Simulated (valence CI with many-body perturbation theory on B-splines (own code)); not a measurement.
Values are calculated unless marked as measured or tabulated.
# Cn⁶²⁺: magnetic and hyperfine properties of the levels

Method: valence CI with perturbative core correlation (CI+MBPT): four valence electrons over a frozen Dirac-Fock core [Kr] 4d10, a basis of 8 s, 8 p, 9 d, 9 f, 6 g, 3 h, 2 i functions for each j, with the one-electron correlation potential Σ1, the two-electron term Σ2, the three-electron term Σ3, Breit, model QED; selected CI, second order for the rest, scaled by the run's own slope (own B-spline code, finite nucleus).

The last digits are not significant, and no measured levels were compared; by estimate large intervals hold to a few tenths of a per cent, small ones and those within an open d or f shell to about a per cent. Only levels of the ground parity were solved; by the run's estimate the other parity begins above the list, which can be wrong where configurations are misplaced. The start configuration was taken from a lighter ion of the sequence.

A/g_I is the dipole constant over the nuclear g factor μ/I (μ in nuclear magnetons, uniformly magnetised nucleus), B/Q the quadrupole constant per barn. Both hold the static response of the core; the bare values leave it out. Large factors of s and p1/2 electrons are usually good to 5 to 10 %; those of open d and f shells near neutrality can be off by tens of per cent, and small factors of p3/2, d and f electrons come from cancelling terms and can be off by a factor of two or in sign, in half-filled shells by more. B is blank for J = 1/2, where it vanishes, and for nearly pure S terms. Energies count from the lowest level. Levels with J = 0 are left out.

Levels are named by their leading jj configuration (3d3/2^4 stands for four electrons in 3d with j = 3/2), which in mixed levels can hold well under half, so a name can repeat and another be missing. Letters in brackets count levels of one name in rising energy.

```
                    Level  E (cm⁻¹)      g  A/g_I (MHz)  A/g_I bare  B/Q (MHz/b)  B/Q bare
            (4f5/2^4) J=4         0  0.798        29800       29200       -24800    -22400
            (4f5/2^4) J=2     58926  0.847        28800       28800        20100     18100
  (4f5/2^3 4f7/2) J=5 [a]    315230  0.948        22700       23000       -17200    -15600
  (4f5/2^3 4f7/2) J=4 [a]    347610  0.938        24000       24500       -22000    -19500
  (4f5/2^3 4f7/2) J=1 [a]    364010  0.284        56400       53200         4550      4010
  (4f5/2^3 4f7/2) J=6 [a]    370430  0.957        22700       23200          387       162
      (4f5/2^3 4f7/2) J=7    376490  0.972        22300       22900        17300     15100
  (4f5/2^3 4f7/2) J=3 [a]    379800  0.931        24500       25000       -21900    -19500
      (4f5/2^3 4f7/2) J=8    380570  0.983        21900       22700        34700     30300
  (4f5/2^3 4f7/2) J=2 [a]    384290  0.787        31000       30600        -9430     -8190
  (4f5/2^3 4f7/2) J=3 [b]    392830  1.072        16900       18000        24800     22100
  (4f5/2^3 4f7/2) J=2 [b]    408850  1.259         8830       11200       -10200     -9590
  (4f5/2^3 4f7/2) J=5 [b]    430740  1.032        19200       20200         5810      4530
  (4f5/2^3 4f7/2) J=4 [b]    466720  1.092        16400       17700        30800     27000
  (4f5/2^3 4f7/2) J=1 [b]    496500  1.490        -5010       -1920         8110      7100
  (4f5/2^3 4f7/2) J=6 [b]    526590  1.028        19700       20700        36000     31500
  (4f5/2^3 4f7/2) J=4 [c]    528200  1.052        18400       19500        11600     10200
  (4f5/2^3 4f7/2) J=3 [c]    563190  1.110        15300       16700         6130      5200
  (4f5/2^3 4f7/2) J=5 [c]    563620  1.066        18300       19600        57000     50700
  (4f5/2^3 4f7/2) J=2 [c]    565430  1.209         9730       11500        26400     23500
(4f5/2^2 4f7/2^2) J=6 [a]    661130  1.023        18900       19600        -9750     -8860
(4f5/2^2 4f7/2^2) J=7 [a]    693350  1.040        18600       19600         3500      2800
(4f5/2^2 4f7/2^2) J=8 [a]    705330  1.049        18500       19500        17400     14900
(4f5/2^2 4f7/2^2) J=4 [a]    713600  0.991        21400       22200       -21300    -18700
(4f5/2^2 4f7/2^2) J=5 [a]    714380  1.078        16300       17400        -8910     -8270
(4f5/2^2 4f7/2^2) J=2 [a]    723650  0.979        21600       22200         3540      2920
(4f5/2^2 4f7/2^2) J=3 [a]    728140  0.962        22300       22800       -16100    -14300
(4f5/2^2 4f7/2^2) J=1 [a]    740120  0.999        21200       22000        -2920     -2700
    (4f5/2^2 4f7/2^2) J=9    742140  1.026        19400       20300        49000     43300
(4f5/2^2 4f7/2^2) J=2 [b]    742620  1.324         3980        6340         3440      3030
(4f5/2^2 4f7/2^2) J=8 [b]    749220  1.007        20200       21000        26100     23400
(4f5/2^2 4f7/2^2) J=4 [b]    754300  1.201        10100       11800         6990      5650
(4f5/2^2 4f7/2^2) J=6 [b]    764860  1.021        19700       20500          114      80.9
(4f5/2^2 4f7/2^2) J=5 [b]    766420  1.023        20000       21000        -6370     -5650
(4f5/2^2 4f7/2^2) J=2 [c]    767840  0.720        35300       34700         1750      1910
(4f5/2^2 4f7/2^2) J=4 [c]    768600  1.093        14900       15800        18200     16200
(4f5/2^2 4f7/2^2) J=3 [b]    776920  1.156        12000       13400        12100     10800
(4f5/2^2 4f7/2^2) J=7 [b]    777140  1.026        19800       20800        16000     14200
```

Cost: the calculation behind this took 3.3 min (wall time) on one thread of Intel Xeon at 2.3 GHz. The host was shared, so the time is rough.
